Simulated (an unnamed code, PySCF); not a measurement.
diarsenic (As2), singlet, at a GFN2-xTB geometry, with bond 2-1 at 1.4 times its length. Base run: CASSCF(2,3)/STO-3G in PySCF.

Here is a job for PySCF.
```python
from pyscf import gto, scf, mcscf
import numpy

mol = gto.M(
    atom='''
As   -0.000000   -0.000000   -1.047071
As    0.000000    0.000000    1.884728
''',
    basis='sto-3g',
    charge=0,
    spin=0,
    verbose=3,
)

mf = scf.RHF(mol)
mf.kernel()
mc = mcscf.CASSCF(mf, 3, 2)
mc.fix_spin_(ss=0.0)
mc.kernel()
occ = numpy.linalg.eigvalsh(mc.fcisolver.make_rdm1(mc.ci, mc.ncas, mc.nelecas))[::-1]
ss = mc.fcisolver.spin_square(mc.ci, mc.ncas, mc.nelecas)[0]
print('natural occupations', occ.round(4), ' <S^2>', round(ss, 4))
```

Programs used: unnamed code, PySCF; a row that names a program was run with it.

Each row names what was changed in the base input (with any setting that the change needs).

```tsv
change	ΔE vs base (kcal/mol)	natural occupations	<S^2> of the state
base	0.000	1.29 0.70 0.00	0.00
orbitals = fixed (CASCI)	0.024	1.29 0.70 0.00	0.00
start = MP2 natural orbitals	0.000	1.29 0.70 0.00	0.00
code = unnamed	___	-	-
conv_tol = 1e-5	0.000	1.29 0.70 0.00	0.00
correction = SC-NEVPT2	-82.7	1.29 0.70 0.00	0.00
active space = 4 electrons, 4 orbitals	-82.4	1.22 1.22 0.78 0.78	0.00
orbitals = fixed (CASCI); correction = SC-NEVPT2	-82.4	1.29 0.70 0.00	0.00
active space = 10 electrons, 8 orbitals	___	___	0.00
solver = newton	0.000	1.29 0.70 0.00	0.00
fix_spin_ = off	0.000	1.29 0.70 0.00	0.00
```

**Question.** Some entries are withheld; supply them.

**Answer.** 
- code = unnamed, ΔE vs base (kcal/mol): -2.19
- active space = 10 electrons, 8 orbitals, ΔE vs base (kcal/mol): -122.4
- active space = 10 electrons, 8 orbitals, natural occupations: 2.00 2.00 1.75 1.26 1.26 0.74 0.74 0.26

Active orbitals are taken around the Fermi level unless the row says otherwise; CASSCF can end in different local minima, and two programs can end on different orbitals. State-averaged rows give the lowest state.
